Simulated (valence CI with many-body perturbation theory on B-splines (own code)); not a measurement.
## From CI to CI+MBPT in Fl LXXXIII

Calculated by configuration interaction combined with many-body perturbation theory (CI+MBPT): four valence electrons over a frozen Dirac-Fock core [Ar] 3d10, a basis of 11 s, 11 p, 9 d, 7 f, 5 g, 2 h, 1 i functions for each j, with the one-electron correlation potential Σ1, the two-electron term Σ2, the three-electron term Σ3, Breit, model QED; selected CI, second order for the rest (own B-spline code, finite nucleus).

The last digits are not significant, and no measured levels were compared; by estimate large intervals hold to a few tenths of a per cent, small ones and those within an open d or f shell to about a per cent. The start configuration was taken from a lighter ion of the sequence.

Each rung adds one term. CI alone is the Dirac-Coulomb CI over the frozen core; QED comes last and gives the full result, which names the levels. Energies are above (4s^2 4p1/2^2) J=0 on the same rung, in eV.

Levels are named by their leading jj configuration (3d3/2^4 stands for four electrons in 3d with j = 3/2), which in mixed levels can hold well under half, so a name can repeat and another be missing. Letters in brackets count levels of one name in rising energy.

```tsv
Level	CI alone	+ Σ1	+ Σ2	+ Σ3	+ Breit	Full
(4s^2 4p1/2 4p3/2) J=1	1065.8	1066.8	1067.5	1067.6	1055.9	1055.9
(4s^2 4p1/2 4p3/2) J=2	1073.0	1074.0	1074.7	1074.7	1062.8	1062.7
(4s 4p1/2^2 4p3/2) J=2	1281.1	1281.7	1282.3	1282.4	1277.5	1271.2
(4s 4p1/2^2 4p3/2) J=1	1306.5	1307.1	1307.0	1307.1	1302.0	1295.9
(4s^2 4p1/2 4d3/2) J=2	1371.9	1372.4	1372.9	1372.9	1360.8	1358.6
(4s^2 4p1/2 4d3/2) J=1	1409.3	1409.8	1408.8	1408.8	1397.1	1394.6
(4s^2 4p1/2 4d5/2) J=2	1579.3	1580.1	1579.7	1579.8	1565.3	1563.3
(4s^2 4p1/2 4d5/2) J=3	1582.2	1583.0	1582.8	1582.8	1567.9	1566.0
(4s 4p1/2^2 4d3/2) J=1	1589.0	1589.2	1589.4	1589.5	1584.8	1576.3
(4s 4p1/2^2 4d3/2) J=2	1597.3	1597.4	1597.6	1597.7	1592.7	1584.2
(4s 4p1/2^2 4d5/2) J=3	1792.2	1792.7	1792.4	1792.5	1784.5	1776.4
(4s 4p1/2^2 4d5/2) J=2	1806.9	1807.3	1806.8	1806.9	1799.3	1791.1
(4s^2 4p1/2 4f5/2) J=3	1897.2	1897.9	1897.7	1897.6	1881.5	1879.0
(4s^2 4p1/2 4f5/2) J=2	1909.9	1910.6	1910.3	1910.1	1894.5	1892.0
(4s^2 4p1/2 4f7/2) J=3	1966.4	1967.3	1967.0	1966.8	1949.5	1947.2
(4s^2 4p1/2 4f7/2) J=4	1967.7	1968.7	1968.5	1968.4	1950.4	1948.1
(4s 4p1/2^2 4f5/2) J=2	2115.1	2115.4	2115.0	2114.9	2106.2	2097.5
(4s 4p1/2^2 4f5/2) J=3	2118.8	2119.1	2118.7	2118.6	2109.7	2101.0
(4s^2 4p3/2^2) J=2	2145.5	2147.5	2148.8	2148.8	2125.6	2125.5
(4s^2 4p3/2^2) J=0	2161.7	2163.7	2164.9	2164.9	2141.9	2141.8
(4s 4p1/2^2 4f7/2) J=4	2181.2	2181.8	2181.4	2181.3	2170.5	2162.0
(4s 4p1/2^2 4f7/2) J=3	2188.5	2189.1	2188.8	2188.6	2178.1	2169.6
(4s 4p1/2 4p3/2^2) J=2 [a]	2335.7	2337.3	2339.0	2339.1	2322.6	2316.3
(4s 4p1/2 4p3/2^2) J=3	2354.4	2356.0	2357.3	2357.4	2340.4	2334.1
(4s 4p1/2 4p3/2^2) J=0	2362.2	2363.8	2365.2	2365.3	2348.9	2342.7
(4s 4p1/2 4p3/2^2) J=1 [a]	2379.4	2381.0	2381.6	2381.6	2364.9	2358.8
(4s 4p1/2 4p3/2^2) J=2 [b]	2380.4	2382.0	2382.5	2382.6	2365.5	2359.4
(4s 4p1/2 4p3/2^2) J=1 [b]	2383.4	2385.0	2385.3	2385.4	2368.9	2362.6
(4s^2 4p3/2 4d3/2) J=2	2469.2	2470.7	2470.6	2470.6	2447.5	2444.8
(4s^2 4p3/2 4d3/2) J=3	2471.5	2473.0	2473.3	2473.3	2449.5	2447.1
(4s^2 4p3/2 4d3/2) J=0	2472.5	2474.0	2474.0	2474.1	2451.1	2448.6
```

(1) How does the ionisation energy move along the ladder, and which term matters most?

Answers

(1) CI alone 8099.3, + Σ1 8102.2, + Σ2 8103.4, + Σ3 8103.2, + Breit 8083.8, + QED 8081.8 eV. The largest step is Breit, -19.4 eV.

The run behind this needed 3.8 min (wall time) on one thread of Arm Neoverse V1. The host was shared, so the time is rough.
